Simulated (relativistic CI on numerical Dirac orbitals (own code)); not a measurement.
## Sensitivity of the levels of Bh XI to α and to the nuclear radius

Method of calculation: Dirac-Coulomb-Breit CI, orbitals from a KLI potential per configuration, derivatives by finite differences, unscaled Slater integrals, QED left out (own radial code, finite nucleus).

Configurations in the expansion (outside the closed core [Xe] 4f14 5d10): 5f¹¹6s²6p⁶, 5f¹³6s²6p⁴, 5f¹²6s²6p⁵, 5f¹³6s6p⁵, 5f¹³6p⁶, 5f¹²6s6p⁶, 5f¹²6s²6p⁴7s, 5f¹²6s6p⁵7s. Levels of other configurations are missing.

With x = (α/α₀)² − 1 an excitation energy changes as ω = ω₀ + qx; K = 2q/ω₀ is the relative enhancement. Terms are leading LS components, so labels can repeat. The field-shift factor is F = δν/δ⟨r²⟩ for the transition from the lowest level.

Lowest level 5f¹³6s²6p⁴ ²G°9/2.

| Level | ω₀ (cm⁻¹) | q (cm⁻¹) | K | F (GHz/fm²) |
| --- | --- | --- | --- | --- |
| 5f¹³6s²6p⁴ ⁴G°11/2 | 885.2 | 2306 | 5.21 | -2.77 |
| 5f¹³6s²6p⁴ ²D°3/2 | 5860.2 | 5229 | 1.78 | -4.75 |
| 5f¹³6s²6p⁴ ²F°7/2 | 6600.6 | 6376 | 1.93 | -5.13 |
| 5f¹³6s²6p⁴ ²D°5/2 | 11489.7 | 1281 | 0.223 | -0.466 |
| 5f¹³6s²6p⁴ ²F°7/2 | 33097.0 | 5605 | 0.339 | -12.6 |
| 5f¹³6s²6p⁴ ²F°5/2 | 33453.2 | 29500 | 1.76 | 13.1 |
| 5f¹³6s²6p⁴ ⁴D°3/2 | 37513.6 | 29890 | 1.59 | 14 |
| 5f¹³6s²6p⁴ ⁴D°1/2 | 38901.7 | 29920 | 1.54 | 12.8 |
| 5f¹³6s²6p⁴ ²G°9/2 | 40401.6 | 24760 | 1.23 | 17.6 |
| 5f¹³6s²6p⁴ ²G°7/2 | 44020.7 | 24450 | 1.11 | 12.3 |
| 5f¹²6s²6p⁵ ⁴H°13/2 | 66145.1 | -162300 | -4.91 | 122 |
| 5f¹²6s²6p⁵ ⁴I°15/2 | 67367.6 | -164900 | -4.9 | 125 |
| 5f¹²6s²6p⁵ ⁴G°11/2 | 68403.5 | -162200 | -4.74 | 124 |

At this charge transitions that keep the count of f electrons are usually good to a few per cent. Terms inside the open d or f shell come out 10 to 20 % too wide with unscaled integrals. Levels and lines within the n = 5 or 6 shells can be off by up to 10 % or somewhat more, and those that change n by about 2 %, since core polarisation is missing. Levels that differ in their count of f electrons can be misplaced by several ten thousand cm⁻¹, since the correlation energy of f electrons is missing or only estimated; rates across such gaps can be off by orders of magnitude. The computed lowest level isn't the tabulated ground level, which NIST ASD gives as 5f11 4I°15/2; for such ions that label comes from theory and may be the wrong one.
